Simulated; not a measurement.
Consider the ligand exchange at the Si–C bond: `N[SiH2]C[SiH](N)Cl` + NH₃ → `N[SiH](N)Cl` + `C[SiH2]N`.

Gas-phase electronic energies from the program, PBE0-D4/def2-TZVP geometries. CBS: MP2 limit from def2 TZ/QZ plus the TZ coupled-cluster correction, frozen cores. This one scheme is used for every species. Each species was taken in one conformer, which may not be the lowest.

```
             level  ΔE (kJ/mol)
CCSD(T)/def2-TZVPP        -40.2
     HF/def2-QZVPP        -71.1
```

Problem. What does CCSD(T)/CBS give? (Best estimate.)

Solution. The program gave: -41.3 kJ/mol. The listed levels differ from it by 1.1, -29.8 kJ/mol.

Largest T1 diagnostic among the species: 0.010.

The D4 term adds +17.1 kJ/mol with B3LYP and +9.9 kJ/mol with PBE0; it sums over pairs of atoms, weighted by their polarisabilities, and B3LYP, whose exchange is more repulsive, gets the larger term. In def2-TZVPP, CCSD(T) changes the Hartree–Fock value by +29.3 kJ/mol (the triples alone add +4.9 kJ/mol) and MP2 changes it by +29.9 kJ/mol.

B3LYP here is the variant with VWN-RPA as its local correlation; programs differ in this.

CCSD(T)/CBS has its own doubt, a few kJ/mol and more with outer-core shells, so smaller differences from it don't rank the levels.

Wall-clock times of runs on species here (4 to 15 atoms): PBE0-D4/def2-TZVPP single point (4 runs), 0.46 to 5.5 s each on 2 threads, plus one NVIDIA H100 GPU for one of the runs; PBE0-D4/def2-TZVP vibrational analysis (3 runs), 7.5 s to 2.4 min each on 2 threads. The processor was AMD EPYC 7R13 (where recorded). Some hosts and some GPUs were shared, and the program was a development build.
